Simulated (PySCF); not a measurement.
# Structure from NMR data

Molecular formula: C$_{5}$H$_{6}$FNSi. Simulated spectra:

1H NMR (400 MHz, computed): δ 5.21 (m, 1H), 4.65 (m, 1H), 4.33 (m, 1H), 1.72 (m, 3H).

13C{1H} NMR (computed): δ 111.1 (C), 90.3 (C), 90.1 (C), 88.7 (CH), 21.9 (CH3).

How the numbers were obtained: GFN2-xTB structure, NMR shieldings at PBE0/pcSseg-1/GIAO, in PySCF 2.14.0 with density-fitted response routines (single conformer, one averaged value for each set of equivalent atoms, relativity neglected, isolated molecule).

δ = σ(ref) − σ, references computed at the same level: 1H (σref 31.72), 13C (σref 186.93) against TMS.

**Question.** Choose the structure that fits.
A. C=C(/C=C/C#N)[SiH2]F
B. N#CC1=C(F)C[C@H]1[SiH3]
C. C=C(F)/C=C\[SiH2]C#N
D. C[C@@H](F)[SiH2]C#CC#N

**Answer.** D. 

1. The formula gives 4 degrees of unsaturation (no ring in the answer).
2. 5 carbon signals for 5 carbons: no two carbons are equivalent.
3. Carbon types of the structure: 3 × C, 1 × CH, 1 × CH3, leaving 2 H on heteroatoms.
4. δC 111.1: nitrile carbon; this is the usual window of a C≡N carbon, which has no attached hydrogen.
5. δC 90.3, 90.1: alkyne carbon; the triple bond shields along its axis, which puts it between sp3 and sp2 carbons.
6. δC 88.7: sp3 CH bonded to F and Si; the inductive effect lowers its shielding.
7. δC 21.9: methyl carbon; a saturated carbon with 1 carbon neighbour and no heteroatom attached.
8. δH 5.21: hydrogen on an sp3 CH bonded to F and Si; its carbon carries F, hence the downfield position.

The others: N#CC1=C(F)C[C@H]1[SiH3] has carbons computed at 169.5, 116.2, 99.2, 38.8, 19.0, with a different DEPT pattern; C=C(F)/C=C\[SiH2]C#N would give 5 signals for carbon-bound and other non-exchanging H, not 4; C=C(/C=C/C#N)[SiH2]F would give 5 signals for carbon-bound and other non-exchanging H, not 4.

Splittings by 19F in the carbon and heteronuclear signals aren't shown, as no couplings were computed. Shifts are as computed. Against solution values, carbons near 30 ppm lie about +3 ppm off and those near 130 ppm about +5 ppm. Of 1211 compounds with measured shifts, 218 miss one by over three times the rms of a fit or turn the order of signals round; such compounds aren't used in these exercises. Multiplicities follow the n + 1 count of equivalent neighbours, as no J values were calculated; m marks all less simple cases, F and P coupling included.

Cost: 4 timed runs behind this (PBE0/pcSseg-1 NMR shielding; inputs of 14 atoms) took 28 to 56 s of wall time each, on one thread of Arm Neoverse N1 or Arm Neoverse V2. The hosts were shared, so the times are rough.
